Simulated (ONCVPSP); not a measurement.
## Pd (Z = 46): ONCV pseudisation with PBEsol, scalar-relativistic reference atom.

palladium, optimised norm-conserving Vanderbilt (ONCV), made with ONCVPSP 4.0.1 (PBEsol, scalar-relativistic). Core [Ar] 3d10, reference 4s2 4p6 4d9.75 (charge +0.25). Waves: 4s: rc 1.20 bohr, ncon 4, nbas 8, qcut 9.5 1/bohr, 2 projectors, debl 3.1 Ha; 4p: rc 1.20 bohr, ncon 4, nbas 8, qcut 6.4 1/bohr, 2 projectors, debl 2.4 Ha; 4d: rc 2.10 bohr, ncon 4, nbas 9, qcut 6.2 1/bohr, 2 projectors, debl 1.9 Ha; f scattering state at 0.42 Ha: rc 2.25 bohr, ncon 5, nbas 8, qcut 4.5 1/bohr, 2 projectors, debl 2.3 Ha. Local part: polynomial inside 1.00 bohr (lpopt 5, dvloc0 0 Ha). Core correction: Teter function, fcfact 4.5, rcfact 1.65.

All-electron outer shells of the reference configuration (PBEsol, scalar-relativistic, ld1.x):

| shell | level (eV) | outermost node (bohr) | outermost maximum (bohr) |
| --- | --- | --- | --- |
| 4s | -87.80 | 0.45 | 0.85 |
| 4p | -53.68 | 0.46 | 0.91 |
| 4d | -6.44 | 0.45 | 1.10 |

Problem. Does this generation succeed?

Solution. No. ONCVPSP 4.0.1 stopped with "ERROR pspot: first pseudo wave function has node, program will stop": the optimised pseudo-wave of the first projector has a node, so the radial equation cannot be inverted for a potential. It happened in the s channel.

Time and hardware: the ONCVPSP run behind this lasted 0.28 s of wall time on one thread (processor not recorded).
